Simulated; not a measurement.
Reactions of `[F][SbH][SiH3]`.

Program: an electronic-structure code. Geometries: PBE0-D4/def2-TZVP. ΔE: electronic, gas phase. CCSD(T)/CBS is the MP2 limit (def2-TZVPP, def2-QZVPP) plus CCSD(T) − MP2 in def2-TZVPP, frozen cores. This one scheme is used for every species, atoms too. Functionals use def2-TZVPP. No spin–orbit coupling; open shells (•) take unrestricted orbitals. Elements past krypton have def2 core potentials. Bonds to Sb, Se are less sure, by a few kJ/mol each and by 10 to 20 or more in all where they break to atoms, as the def2 sets lack core-valence functions. Scalar relativity is left out up to krypton. Each species was taken in one conformer, which may not be the lowest.

```csv
reaction,ωB97M-V (kcal/mol),HF/CBS(def2) (kcal/mol),MP2/CBS(def2) (kcal/mol),ωB97X-V (kcal/mol)
`[F][SbH][SiH3]` + NH₃ → `[NH2][SbH][SiH3]` + H–F,13.1,16.4,9.6,13.8
`[F][SbH][SiH3]` + H₂Se → `[F][SbH][SeH]` + SiH₄,-12.7,-14.2,-14.7,-12.3
`[F][SbH][SiH3]` + CH₃OH → `C[O][SbH][SiH3]` + H–F,8.5,11.9,4.4,8.9
`[F][SbH][SiH3]` + H–F → `[F][SbH][F]` + SiH₄,-9.7,-13.7,-7.2,-10.6
`[F][SbH][SiH3]` + CH₃OH → `C[O][SbH][F]` + SiH₄,-3.8,-4.6,-4.6,-4.3
`[F][SbH][SiH3]` → H• + `[F][Sb][SiH3]`•,67.3,47.0,67.0,68.3
`[F][SbH][SiH3]` + `[CH3]`• → `[F][Sb][SiH3]`• + CH₄,-45.5,-38.3,-45.2,-44.2
```

(1) Give the CCSD(T)/CBS values in the same order. (Best estimate.)

Largest T1 diagnostic: 0.016, for `[F][Sb][SiH3]`•.

Answers

(1) Computed: 11.1, -13.3, 6.0, -7.6, -3.7, 69.7, -43.2 kcal/mol.

Wall-clock times of runs on species here (2 to 11 atoms): PBE0-D4/def2-TZVPP single point (14 runs), 0.15 to 6 s each; wB97M-V/def2-TZVPP single point (14 runs), 0.55 to 23 s each; PBE0-D4/def2-TZVP relaxation (14 runs), 0.76 to 68 s each; PBE0-D4/def2-TZVP vibrational analysis (14 runs), 1.2 s to 4.4 min each. They ran on 2 to 4 threads of various AMD EPYC, Arm Neoverse and Intel Xeon processors (where recorded). Some hosts were shared, and the program was a development build.
